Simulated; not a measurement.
Reactions of C$_{2}$H$_{3}$FSi (`FC1=C[SiH2]1`).

Computed with an electronic-structure code on PBE0-D4/def2-TZVP structures; ΔE is electronic, products minus reactants. CCSD(T)/CBS adds triple-zeta CCSD(T) − MP2 to the extrapolated MP2 energy (def2 sets, frozen cores). This one scheme is used for every species, atoms too. Open shells (•) are unrestricted, without spin–orbit coupling. Spin–orbit coupling would lower the free atoms: a little for C, F, Si. Each species was taken in one conformer, which may not be the lowest.

```tsv
reaction	HF/CBS(def2) (eV)
`FC1=C[SiH2]1` + H₂S → `SC1=C[SiH2]1` + H–F	-0.44
`FC1=C[SiH2]1` → 2 C• + F• + 3 H• + Si•	19.12
`FC1=C[SiH2]1` → `F[SiH]1C=C1`	-2.41
`FC1=C[SiH2]1` + NH₃ → `NC1=C[SiH2]1` + H–F	-0.46
```

(1) Give the CCSD(T)/CBS values in the same order. (An estimate is asked.)

Largest T1 diagnostic: 0.014, for `FC1=C[SiH2]1`.

Results:

(1) The calculation gave: -0.70, 26.95, -2.34, -0.58 eV.

Wall-clock times of runs on species here: PBE0-D4/def2-TZVP vibrational analysis (7 runs), 1.2 s to 4.1 min each. They ran on 2 threads of various AMD EPYC, Arm Neoverse and Intel Xeon processors (where recorded). Some shared hosts; development build.
